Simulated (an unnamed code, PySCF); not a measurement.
B(H)3(OMe2) (C2H9BO), SMILES B.O(C)C (of its parts, which are bonded in the computed structure), neutral, multiplicity 1. Atoms are numbered in the order given.

```xyz
13

B      1.5919    -0.0754     0.0000
H      2.0023     0.4327     1.0278
H      2.0023     0.4327    -1.0278
H      1.5919    -1.3016     0.0000
C     -0.6908    -0.0857    -1.1938
O     -0.0103     0.3162     0.0000
C     -0.6908    -0.0857     1.1938
H     -0.7134    -1.1863    -1.2618
H     -0.1202     0.3270    -2.0326
H     -1.7110     0.3256    -1.1768
H     -1.7110     0.3256     1.1768
H     -0.7134    -1.1863     1.2618
H     -0.1202     0.3270     2.0326
```
Charge 0, spin multiplicity 1.

Geometry optimised at r2SCAN-D4/def2-SVP. The structure was generated by enumeration; whether it is a known compound was not checked.

Two levels are set side by side: PBE-D3(BJ)/def2-SVP (unnamed code) and r2SCAN-D4/def2-SVP (unnamed code). Each level has its own optimised geometry; the coordinates shown are those of the second. Frequencies come from the Hessian of PySCF at each geometry. Differences are taken from unrounded values.

```json
[
 {"quantity": "mean bond length (Å)", "r2SCAN-D4": "1.231", "PBE-D3(BJ)": "1.238", "PBE-D3(BJ) minus r2SCAN-D4": "0.007"},
 {"quantity": "bond B1–O6 (Å)", "r2SCAN-D4": "1.649", "PBE-D3(BJ)": "1.652", "PBE-D3(BJ) minus r2SCAN-D4": "0.002"},
 {"quantity": "bond C5–O6 (Å)", "r2SCAN-D4": "1.432", "PBE-D3(BJ)": "1.437", "PBE-D3(BJ) minus r2SCAN-D4": "0.006"},
 {"quantity": "bond O6–C7 (Å)", "r2SCAN-D4": "1.432", "PBE-D3(BJ)": "1.437", "PBE-D3(BJ) minus r2SCAN-D4": "0.006"},
 {"quantity": "bond B1–H2 (Å)", "r2SCAN-D4": "1.218", "PBE-D3(BJ)": "1.227", "PBE-D3(BJ) minus r2SCAN-D4": "0.009"},
 {"quantity": "bond B1–H3 (Å)", "r2SCAN-D4": "1.218", "PBE-D3(BJ)": "1.227", "PBE-D3(BJ) minus r2SCAN-D4": "0.009"},
 {"quantity": "bond B1–H4 (Å)", "r2SCAN-D4": "1.226", "PBE-D3(BJ)": "1.234", "PBE-D3(BJ) minus r2SCAN-D4": "0.008"},
 {"quantity": "bond C5–H8 (Å)", "r2SCAN-D4": "1.103", "PBE-D3(BJ)": "1.111", "PBE-D3(BJ) minus r2SCAN-D4": "0.008"},
 {"quantity": "bond C5–H9 (Å)", "r2SCAN-D4": "1.095", "PBE-D3(BJ)": "1.103", "PBE-D3(BJ) minus r2SCAN-D4": "0.008"},
 {"quantity": "bond C5–H10 (Å)", "r2SCAN-D4": "1.100", "PBE-D3(BJ)": "1.108", "PBE-D3(BJ) minus r2SCAN-D4": "0.008"},
 {"quantity": "bond C7–H11 (Å)", "r2SCAN-D4": "1.100", "PBE-D3(BJ)": "1.108", "PBE-D3(BJ) minus r2SCAN-D4": "0.008"},
 {"quantity": "bond C7–H12 (Å)", "r2SCAN-D4": "1.103", "PBE-D3(BJ)": "1.111", "PBE-D3(BJ) minus r2SCAN-D4": "0.008"},
 {"quantity": "bond C7–H13 (Å)", "r2SCAN-D4": "1.095", "PBE-D3(BJ)": "1.103", "PBE-D3(BJ) minus r2SCAN-D4": "0.008"},
 {"quantity": "highest harmonic wavenumber (cm⁻¹)", "r2SCAN-D4": "3205", "PBE-D3(BJ)": "3128", "PBE-D3(BJ) minus r2SCAN-D4": "-78"},
 {"quantity": "mean harmonic wavenumber (cm⁻¹)", "r2SCAN-D4": "1494", "PBE-D3(BJ)": "1453", "PBE-D3(BJ) minus r2SCAN-D4": "-41"},
 {"quantity": "zero-point energy (kcal/mol)", "r2SCAN-D4": "70.46", "PBE-D3(BJ)": "68.54", "PBE-D3(BJ) minus r2SCAN-D4": "-1.92"}
]
```
